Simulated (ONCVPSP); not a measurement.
**Plane-wave convergence, ONCV potential for Ta**

* Element: Ta
* Generator: ONCVPSP 4.0.1
* Type: optimised norm-conserving Vanderbilt (ONCV)
* Functional: Wu-Cohen
* Relativity: scalar-relativistic
* Frozen core: [Kr] 4d10
* Valence charge: 27
* Reference configuration: 4f13 5s2 5p6 5d4 6s2
* Partial waves: 5s+6s: rc 1.70 bohr, ncon 4, nbas 8, qcut 9 1/bohr, 2 projectors; 5p: rc 2.00 bohr, ncon 4, nbas 9, qcut 5.5 1/bohr, 2 projectors, debl 2.5 Ha; 5d: rc 2.30 bohr, ncon 3, nbas 8, qcut 6.7 1/bohr, 2 projectors, debl 3.4 Ha; 4f: rc 0.95 bohr, ncon 3, nbas 8, qcut 21.3 1/bohr, 2 projectors, debl 1.8 Ha
* Local potential: polynomial inside 0.90 bohr (lpopt 5, dvloc0 -1 Ha)
* Core correction: Teter function, fcfact 1.75, rcfact 1.1

Task: For each optimised wave give the share of its norm inside rc, the residual kinetic energy above qcut (Ha) and the cutoffs (Ha) for errors of 10, 1, 0.1 and 0.01 mHa per electron.

Result:

```
         wave  norm inside rc  residual KE  10 mHa  1 mHa  0.1 mHa  0.01 mHa
           5s           0.943      3.9e-08    19.1   24.5     29.0      32.5
           6s           0.059      1.9e-08    15.3   22.0     27.5      31.9
           5p           0.936      4.6e-06     8.7   11.1     13.0      14.6
p projector 2           0.100      2.3e-05     7.6   10.0     11.9      35.9
           5d           0.678      3.4e-08    10.2   13.4     16.0      18.4
d projector 2           0.165      4.5e-07    12.4   15.5     18.1      19.9
           4f           0.871      7.1e-08   150.6  172.1    188.9     202.5
f projector 2           0.007      2.0e-09    99.0  132.0    157.5     178.7
```

The occupied waves need 172 Ha and 189 Ha for 1 and 0.1 mHa. Rows with under 1 % of the norm inside rc give no meaningful cutoff. Note: ghosts flagged at negative energy: s at -207.5 eV; GHOST(+) flagged for p at 96.3 eV. A true bound ghost makes a file unfit for plane-wave use.

The ONCVPSP run behind this took 5.7 s of wall time on one thread (processor not recorded).
